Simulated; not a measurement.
All-electron atom: Pr V in [Xe] 4f1. All-electron calculation, Dirac Kohn-Sham, PBE, spin-unpolarised, spherical densities, finite nucleus; open shells are shared between the two j in proportion to 2j + 1; Fermi nuclear charge, rms radius 4.8919 fm. Program: a radial shooting solver on a logarithmic mesh with Libxc functionals.

Spin-orbit splittings of the eigenvalues, e(l+1/2) - e(l-1/2), with zeta = 2 splitting/(2l+1) and mean radii in bohr:

shell,occ.,splitting (eV),zeta (eV),<r> j=l-1/2,<r> j=l+1/2
2p,6,482.1,321.4,0.08606,0.09237
3p,6,95.48,63.66,0.2618,0.2740
3d,10,20.56,8.225,0.2453,0.2491
4p,6,20.87,13.91,0.6364,0.6634
4d,10,3.719,1.488,0.7111,0.7205
4f,1,0.4519,0.1291,0.9281,0.9349
5p,6,3.493,2.329,1.565,1.630

Timing: the run behind this took 0.18 s on one thread (processor not recorded).
